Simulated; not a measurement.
Results of a calculation; reference values are marked as such.
Species: the osmium ion Os3+. Configuration: [Xe] 4f14 5d5 (the NIST ground configuration). Code: a radial shooting solver on a logarithmic mesh with Libxc functionals. Model: scalar-relativistic Kohn-Sham, PBE, spin-polarised, spherical densities, point nucleus; open shells are filled with parallel spins first (spin-orbit coupling, left out, can overturn this in heavy ions).

Normalised radial functions P(r) = r R(r), r in bohr:

r           4f up  4f down
0.0008795  0.0000   0.0000
0.001173   0.0000   0.0000
0.001552   0.0000   0.0000
0.00207    0.0000   0.0000
0.002761   0.0000   0.0000
0.003683   0.0000   0.0000
0.004873   0.0000   0.0000
0.006499   0.0000   0.0000
0.008668   0.0001   0.0001
0.01156    0.0002   0.0002
0.01542    0.0005   0.0005
0.0204     0.0014   0.0014
0.02721    0.0037   0.0038
0.03629    0.0099   0.0100
0.04841    0.0252   0.0253
0.06405    0.0592   0.0595
0.08542    0.1327   0.1332
0.1139     0.2725   0.2735
0.152      0.5026   0.5046
0.2027     0.8155   0.8187
0.2682     1.1314   1.1357
0.3577     1.3426   1.3474
0.477      1.3270   1.3313
0.6363     1.0885   1.0907
0.8419     0.7498   0.7471
1.123      0.4194   0.4111
1.498      0.1856   0.1767
1.997      0.0614   0.0568
2.664      0.0139   0.0125
3.525      0.0020   0.0018
4.701      0.0001   0.0001

4f up: eigenvalue -82.784 eV, 0 radial nodes, <r> = 0.558 bohr, 90 % of the charge inside 0.912 bohr. 4f down: eigenvalue -82.217 eV, 0 radial nodes, <r> = 0.554 bohr, 90 % of the charge inside 0.902 bohr.

Cost: the calculation behind this took 0.33 s (wall time) on one thread (processor not recorded).
